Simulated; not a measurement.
All-electron atom: the astatine ion At+ in [Xe] 4f14 5d10 6s1 6p5 (not the ground configuration).

Method: Dirac Kohn-Sham, BLYP, spin-unpolarised, spherical densities, point nucleus; open shells fill j = l - 1/2 first; computed with a radial shooting solver on a logarithmic mesh with Libxc functionals.

Energy parts (hartree):
part                       energy
total                 -22927.9557
kinetic                27083.2399
electron-nucleus      -58321.4780
Hartree                 8726.7948
exchange-correlation    -416.5123

Orbitals (lengths in bohr, moments of r in powers of bohr; r(max) is where P^2 peaks; r(90%) holds 90 % of the orbital's charge):
| orbital | occ. | eigenvalue (hartree) | <r> | r(90%) | r(max) | small-component weight |
|---|---|---|---|---|---|---|
| 1s1/2 | 2 | -3519.746 | 0.01528 | 0.0281 | 0.009288 | 1.06e-01 |
| 2s1/2 | 2 | -637.7771 | 0.06355 | 0.100 | 0.05453 | 2.47e-02 |
| 2p1/2 | 2 | -613.2419 | 0.05195 | 0.0872 | 0.03964 | 2.48e-02 |
| 2p3/2 | 4 | -517.6398 | 0.06125 | 0.0995 | 0.04771 | 2.15e-02 |
| 3s1/2 | 2 | -155.8546 | 0.1652 | 0.244 | 0.1535 | 8.35e-03 |
| 3p1/2 | 2 | -144.7674 | 0.1559 | 0.235 | 0.1428 | 8.30e-03 |
| 3p3/2 | 4 | -123.2157 | 0.1728 | 0.259 | 0.1590 | 7.36e-03 |
| 3d3/2 | 4 | -105.2135 | 0.1498 | 0.233 | 0.1231 | 7.25e-03 |
| 3d5/2 | 6 | -100.6832 | 0.1548 | 0.239 | 0.1274 | 7.00e-03 |
| 4s1/2 | 2 | -36.97781 | 0.3630 | 0.520 | 0.3438 | 2.92e-03 |
| 4p1/2 | 2 | -32.11831 | 0.3632 | 0.527 | 0.3408 | 2.83e-03 |
| 4p3/2 | 4 | -26.73489 | 0.3983 | 0.577 | 0.3733 | 2.46e-03 |
| 4d3/2 | 4 | -18.87299 | 0.4000 | 0.595 | 0.3632 | 2.26e-03 |
| 4d5/2 | 6 | -17.86966 | 0.4111 | 0.611 | 0.3728 | 2.17e-03 |
| 4f5/2 | 6 | -7.62366 | 0.4149 | 0.653 | 0.3253 | 1.81e-03 |
| 4f7/2 | 8 | -7.38498 | 0.4208 | 0.662 | 0.3297 | 1.78e-03 |
| 5s1/2 | 2 | -7.20176 | 0.7889 | 1.12 | 0.7367 | 8.38e-04 |
| 5p1/2 | 2 | -5.46582 | 0.8343 | 1.20 | 0.7672 | 7.48e-04 |
| 5p3/2 | 4 | -4.36640 | 0.9200 | 1.32 | 0.8418 | 6.31e-04 |
| 5d3/2 | 4 | -1.90130 | 1.099 | 1.63 | 0.9495 | 4.44e-04 |
| 5d5/2 | 6 | -1.75639 | 1.135 | 1.69 | 0.9774 | 4.18e-04 |
| 6s1/2 | 1 | -1.04358 | 1.910 | 2.75 | 1.698 | 1.59e-04 |
| 6p1/2 | 2 | -0.64006 | 2.248 | 3.30 | 1.935 | 1.13e-04 |
| 6p3/2 | 3 | -0.51219 | 2.544 | 3.74 | 2.176 | 8.74e-05 |

The highest occupied level is 6p3/2 at -13.937 eV. The density falls to 0.001 e/bohr^3 at r = 4.38 bohr.

Timing: the calculation behind this took 0.2 s on one thread (processor not recorded).
